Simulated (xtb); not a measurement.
C$_{3}$H$_{9}$B, charge +1, doublet, at a GFN2-xTB geometry (a state made from the parent by changing its charge; the spin is typed, not shown lowest). Base run: GFN2-xTB run with xtb 6.7.1.

Input for xtb:
```
$ xtb mol.xyz --gfn 2 --chrg 1 --uhf 1 --json

# file mol.xyz
13

B     -0.05647573     0.05517160    -0.05364308
C      1.51411882    -0.13791460    -0.22617234
H      2.02755724    -0.85500214     0.40558796
H      1.94104364     0.84853152    -0.03424725
H      1.65529476    -0.43161225    -1.26820282
C     -0.49203480    -0.76952308     1.23631151
H     -1.34235646    -1.37537941     0.91708171
H     -0.79808470    -0.01384345     1.96257438
H      0.23345189    -1.41985028     1.71348884
C     -0.97605379     0.86460885    -0.96549414
H     -1.85392301     1.28359200    -0.46707029
H     -1.36351003     0.23270689    -1.76988686
H     -0.49327601     1.71197205    -1.45898050
```

The base run was repeated with changes; each row names its change, and settings that it needs were set with it.

```json
[
 {"change": "base", "ΔE vs base (kcal/mol)": "0.000", "SCF cycles": "12"},
 {"change": "charge = 0; multiplicity = 1", "ΔE vs base (kcal/mol)": "-306.6", "SCF cycles": "10"},
 {"change": "charge = 2; multiplicity = 1", "ΔE vs base (kcal/mol)": "448.5", "SCF cycles": "13"},
 {"change": "charge = 2; multiplicity = 3", "ΔE vs base (kcal/mol)": "467.7", "SCF cycles": "13"},
 {"change": "charge = 1; multiplicity = 6", "ΔE vs base (kcal/mol)": "479.3", "SCF cycles": "13"},
 {"change": "charge = 1; multiplicity = 4", "ΔE vs base (kcal/mol)": "130.3", "SCF cycles": "12"},
 {"change": "charge = 3; multiplicity = 2", "ΔE vs base (kcal/mol)": "1053.1", "SCF cycles": "17"}
]
```

All states are at the same geometry, so the differences are vertical. In GFN-xTB differences between charges lack an empirical shift and aren't ionisation energies, and spin states lack spin polarisation.
